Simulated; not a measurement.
`OC(F)([SiH3])S` + `C[NH][GeH3]` → `[SiH3][NH][GeH3]` + `CC(O)(F)S`  (formal exchange of groups at the Si–C bond)

Program: an electronic-structure code. Geometries: PBE0-D4/def2-TZVP. ΔE: electronic, gas phase. CBS: MP2 limit from def2 TZ/QZ plus the TZ coupled-cluster correction, frozen cores. DFT in def2-TZVPP. B3LYP here is the variant with VWN-RPA as its local correlation; programs differ in this. For Ge outer-core shells are correlated without core-valence functions, which leaves a few kJ/mol of doubt a bond. Scalar relativity is left out up to krypton. One conformer a species, not always the lowest.

```
             level  ΔE (kJ/mol)  difference from CCSD(T)/CBS
           PBE0-D4       -136.3                          7.8
          B3LYP-D4       -135.4                          8.7
           ωB97M-V       -142.3                          1.8
            B2PLYP       -142.1                          2.0
     HF/def2-TZVPP       -157.2                        -13.1
    MP2/def2-TZVPP       -150.3                         -6.2
SCS-MP2/def2-TZVPP       -148.5                         -4.4
     HF/def2-QZVPP       -157.9                        -13.8
SCS-MP2/def2-QZVPP       -148.5                         -4.4
     MP2/CBS(def2)       -149.5                         -5.4
       CCSD(T)/CBS       -144.1                            0
```

Largest T1 diagnostic among the species: 0.013.

In def2-TZVPP, CCSD(T) changes the Hartree–Fock value by +12.3 kJ/mol (the triples alone add +2.3 kJ/mol) and MP2 changes it by +6.9 kJ/mol. From PBE to PBE0 (25 % exact exchange), in def2-TZVPP and without D4, ΔE moves by −10.9 kJ/mol.

CCSD(T)/CBS has its own doubt, a few kJ/mol and more with outer-core shells, so smaller differences from it don't rank the levels.

Wall times of runs on species here (10 atoms): PBE0-D4/def2-TZVPP single point (4 runs), 2.1 to 4 s each on 2 to 4 threads; wB97M-V/def2-TZVPP single point (4 runs), 8 to 19 s each on 2 to 4 threads; PBE0-D4/def2-TZVP relaxation (4 runs), 19 to 37 s each on 2 to 4 threads; PBE0-D4/def2-TZVP vibrational analysis (2 runs), 2.2 to 2.8 min each on 2 threads. The processor was Arm Neoverse V2 (where recorded). Some hosts were shared with other jobs. The program was a development build.
